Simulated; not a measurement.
Born–Oppenheimer molecular dynamics of C3H10FNSi (16 atoms, charge 0, multiplicity 1). It starts from a relaxed structure.

The calculation used RKS B3LYP-D4/STO-3G.

| Item | Value |
| --- | --- |
| ensemble | NVT, Nosé–Hoover chain |
| time step | 1 fs |
| steps asked | 166 |
| set temperature | 50 K |
| thermostat | time constant 100 fs, chain length 3 (defaults) |
| seed | 20975 |

First frame:

```xyz
16
Properties=species:S:1:pos:R:3
C 0.878 0.717 1.774
N 1.088 0.356 0.314
C -0.092 -0.481 -0.202
C 0.361 -1.058 -1.598
F -0.355 -1.572 0.671
Si -1.636 0.656 -0.415
H 1.821 1.133 2.167
H 0.577 -0.146 2.402
H 0.096 1.492 1.850
H 1.907 -0.322 0.328
H -0.441 -1.667 -2.042
H 1.254 -1.692 -1.477
H 0.606 -0.234 -2.285
H -2.643 -0.078 -1.146
H -1.267 1.833 -1.164
H -2.176 1.040 0.867
```

Question: What does the run give?

Answer: The run went to its last step.

```
steps done                                               : 166
time covered                                             : 166 fs
mean temperature over the second half                    : 33 K
spread of the potential energy over the second half      : 0.8 meV per atom
mean potential energy of the second half above the start : 3.9 meV per atom
```

The conserved energy stayed within 0.25 meV per atom of its start (net change 0.17 meV per atom), so the integration is sound. The mean temperature of the second half is 34 % below the set value. A run of 0.17 ps of so small a system gives no equilibrium averages. Limits of this set-up: minimal basis.

Question: What happens to the structure?

Answer: The same pairs are bonded in the first frame and the last. Pairs count as bonded within 1.25 times the sum of covalent radii (0.12 Å more for H–H). The details hang on the random start.

Question: How do temperature and energy run in time?

Answer: 
```json
{"time (fs)": "0.0", "T (K)": "50", "potential energy less start (eV)": "0.000", "conserved less start (meV/atom)": "0.00"}
{"time (fs)": "5.0", "T (K)": "21", "potential energy less start (eV)": "0.053", "conserved less start (meV/atom)": "0.08"}
{"time (fs)": "10.0", "T (K)": "36", "potential energy less start (eV)": "0.027", "conserved less start (meV/atom)": "0.05"}
{"time (fs)": "15.0", "T (K)": "20", "potential energy less start (eV)": "0.056", "conserved less start (meV/atom)": "0.12"}
{"time (fs)": "20.0", "T (K)": "33", "potential energy less start (eV)": "0.033", "conserved less start (meV/atom)": "0.08"}
{"time (fs)": "25.0", "T (K)": "21", "potential energy less start (eV)": "0.055", "conserved less start (meV/atom)": "0.12"}
{"time (fs)": "30.0", "T (K)": "34", "potential energy less start (eV)": "0.032", "conserved less start (meV/atom)": "0.09"}
{"time (fs)": "35.0", "T (K)": "15", "potential energy less start (eV)": "0.068", "conserved less start (meV/atom)": "0.16"}
{"time (fs)": "40.0", "T (K)": "30", "potential energy less start (eV)": "0.042", "conserved less start (meV/atom)": "0.14"}
{"time (fs)": "45.0", "T (K)": "16", "potential energy less start (eV)": "0.068", "conserved less start (meV/atom)": "0.18"}
{"time (fs)": "50.0", "T (K)": "32", "potential energy less start (eV)": "0.040", "conserved less start (meV/atom)": "0.11"}
{"time (fs)": "55.0", "T (K)": "21", "potential energy less start (eV)": "0.061", "conserved less start (meV/atom)": "0.13"}
{"time (fs)": "60.0", "T (K)": "35", "potential energy less start (eV)": "0.037", "conserved less start (meV/atom)": "0.08"}
{"time (fs)": "65.0", "T (K)": "25", "potential energy less start (eV)": "0.057", "conserved less start (meV/atom)": "0.12"}
{"time (fs)": "70.0", "T (K)": "31", "potential energy less start (eV)": "0.046", "conserved less start (meV/atom)": "0.09"}
{"time (fs)": "75.0", "T (K)": "29", "potential energy less start (eV)": "0.052", "conserved less start (meV/atom)": "0.09"}
{"time (fs)": "80.0", "T (K)": "39", "potential energy less start (eV)": "0.035", "conserved less start (meV/atom)": "0.05"}
{"time (fs)": "85.0", "T (K)": "33", "potential energy less start (eV)": "0.048", "conserved less start (meV/atom)": "0.06"}
{"time (fs)": "90.0", "T (K)": "41", "potential energy less start (eV)": "0.037", "conserved less start (meV/atom)": "0.06"}
{"time (fs)": "95.0", "T (K)": "30", "potential energy less start (eV)": "0.059", "conserved less start (meV/atom)": "0.11"}
{"time (fs)": "100.0", "T (K)": "38", "potential energy less start (eV)": "0.047", "conserved less start (meV/atom)": "0.12"}
{"time (fs)": "105.0", "T (K)": "29", "potential energy less start (eV)": "0.064", "conserved less start (meV/atom)": "0.13"}
{"time (fs)": "110.0", "T (K)": "37", "potential energy less start (eV)": "0.051", "conserved less start (meV/atom)": "0.11"}
{"time (fs)": "115.0", "T (K)": "31", "potential energy less start (eV)": "0.065", "conserved less start (meV/atom)": "0.15"}
{"time (fs)": "120.0", "T (K)": "37", "potential energy less start (eV)": "0.056", "conserved less start (meV/atom)": "0.15"}
{"time (fs)": "125.0", "T (K)": "27", "potential energy less start (eV)": "0.075", "conserved less start (meV/atom)": "0.20"}
{"time (fs)": "130.0", "T (K)": "37", "potential energy less start (eV)": "0.059", "conserved less start (meV/atom)": "0.16"}
{"time (fs)": "135.0", "T (K)": "30", "potential energy less start (eV)": "0.072", "conserved less start (meV/atom)": "0.16"}
{"time (fs)": "140.0", "T (K)": "47", "potential energy less start (eV)": "0.042", "conserved less start (meV/atom)": "0.10"}
{"time (fs)": "145.0", "T (K)": "36", "potential energy less start (eV)": "0.064", "conserved less start (meV/atom)": "0.13"}
{"time (fs)": "150.0", "T (K)": "41", "potential energy less start (eV)": "0.056", "conserved less start (meV/atom)": "0.12"}
{"time (fs)": "155.0", "T (K)": "29", "potential energy less start (eV)": "0.080", "conserved less start (meV/atom)": "0.14"}
{"time (fs)": "160.0", "T (K)": "47", "potential energy less start (eV)": "0.047", "conserved less start (meV/atom)": "0.10"}
{"time (fs)": "165.0", "T (K)": "38", "potential energy less start (eV)": "0.065", "conserved less start (meV/atom)": "0.11"}
```

The run took 6.9 min on 1 thread of Arm Neoverse V2 (shared host), peak memory 0.1 GiB.
